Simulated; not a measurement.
Tl II, configuration [Hg] (the NIST ground configuration).

Method: scalar-relativistic Kohn-Sham, exchange-only LDA, spin-unpolarised, spherical densities, finite nucleus; Fermi nuclear charge, rms radius 5.4759 fm; computed with a radial shooting solver on a logarithmic mesh with Libxc functionals.

Energy parts (eV):
| part | energy |
|---|---|
| total | -550243.77 |
| kinetic | 619382.74 |
| electron-nucleus | -1371961.74 |
| Hartree | 212093.44 |
| exchange | -9758.22 |

Orbitals (lengths in bohr, moments of r in powers of bohr; <r^-3> diverges for s and p1/2):
[
 {"orbital": "1s", "occ.": "2", "eigenvalue (eV)": "-85517.37", "<r^-3>": "-", "<1/r>": "99.30", "<r^2>": "0.0003694", "<r>": "0.01633"},
 {"orbital": "2s", "occ.": "2", "eigenvalue (eV)": "-15233.17", "<r^-3>": "-", "<1/r>": "23.31", "<r^2>": "0.005613", "<r>": "0.06880"},
 {"orbital": "2p", "occ.": "6", "eigenvalue (eV)": "-13113.43", "<r^-3>": "28110", "<1/r>": "20.59", "<r^2>": "0.004757", "<r>": "0.06236"},
 {"orbital": "3s", "occ.": "2", "eigenvalue (eV)": "-3639.864", "<r^-3>": "-", "<1/r>": "8.641", "<r^2>": "0.03614", "<r>": "0.1777"},
 {"orbital": "3p", "occ.": "6", "eigenvalue (eV)": "-3029.461", "<r^-3>": "6490", "<1/r>": "7.846", "<r^2>": "0.03731", "<r>": "0.1794"},
 {"orbital": "3d", "occ.": "10", "eigenvalue (eV)": "-2394.384", "<r^-3>": "794.9", "<1/r>": "7.372", "<r^2>": "0.03090", "<r>": "0.1625"},
 {"orbital": "4s", "occ.": "2", "eigenvalue (eV)": "-815.8746", "<r^-3>": "-", "<1/r>": "3.719", "<r^2>": "0.1734", "<r>": "0.3920"},
 {"orbital": "4p", "occ.": "6", "eigenvalue (eV)": "-615.6379", "<r^-3>": "1587", "<1/r>": "3.348", "<r^2>": "0.1985", "<r>": "0.4179"},
 {"orbital": "4d", "occ.": "10", "eigenvalue (eV)": "-380.4284", "<r^-3>": "171.2", "<1/r>": "3.007", "<r^2>": "0.2236", "<r>": "0.4401"},
 {"orbital": "5s", "occ.": "2", "eigenvalue (eV)": "-136.9333", "<r^-3>": "-", "<1/r>": "1.554", "<r^2>": "0.8615", "<r>": "0.8765"},
 {"orbital": "4f", "occ.": "14", "eigenvalue (eV)": "-119.9648", "<r^-3>": "34.16", "<1/r>": "2.604", "<r^2>": "0.2632", "<r>": "0.4679"},
 {"orbital": "5p", "occ.": "6", "eigenvalue (eV)": "-82.0437", "<r^-3>": "287.9", "<1/r>": "1.324", "<r^2>": "1.147", "<r>": "1.007"},
 {"orbital": "5d", "occ.": "10", "eigenvalue (eV)": "-21.4679", "<r^-3>": "18.31", "<1/r>": "0.9490", "<r^2>": "2.270", "<r>": "1.390"},
 {"orbital": "6s", "occ.": "2", "eigenvalue (eV)": "-15.4370", "<r^-3>": "-", "<1/r>": "0.5290", "<r^2>": "6.542", "<r>": "2.403"},
 {"orbital": "6p", "occ.": "0", "eigenvalue (eV)": "-7.4567", "<r^-3>": "19.54", "<1/r>": "0.3791", "<r^2>": "12.49", "<r>": "3.302"},
 {"orbital": "7s", "occ.": "0", "eigenvalue (eV)": "-3.3203", "<r^-3>": "-", "<1/r>": "0.1894", "<r^2>": "50.10", "<r>": "6.662"},
 {"orbital": "6d", "occ.": "0", "eigenvalue (eV)": "-1.9721", "<r^-3>": "0.3531", "<1/r>": "0.1669", "<r^2>": "65.28", "<r>": "7.462"},
 {"orbital": "5f", "occ.": "0", "eigenvalue (eV)": "-0.8730", "<r^-3>": "0.0005875", "<1/r>": "0.06745", "<r^2>": "324.6", "<r>": "17.00"}
]

The highest occupied level is 6s at -15.437 eV. The density falls to 0.001 e/bohr^3 at r = 3.98 bohr. Summed over all electrons, <r^2> = 52.49 bohr^2, which gives a Langevin (diamagnetic) susceptibility term of -41.6 x 10^-6 cm^3/mol.

Cost: the calculation behind this took 2.5 s of wall time on one thread (processor not recorded).
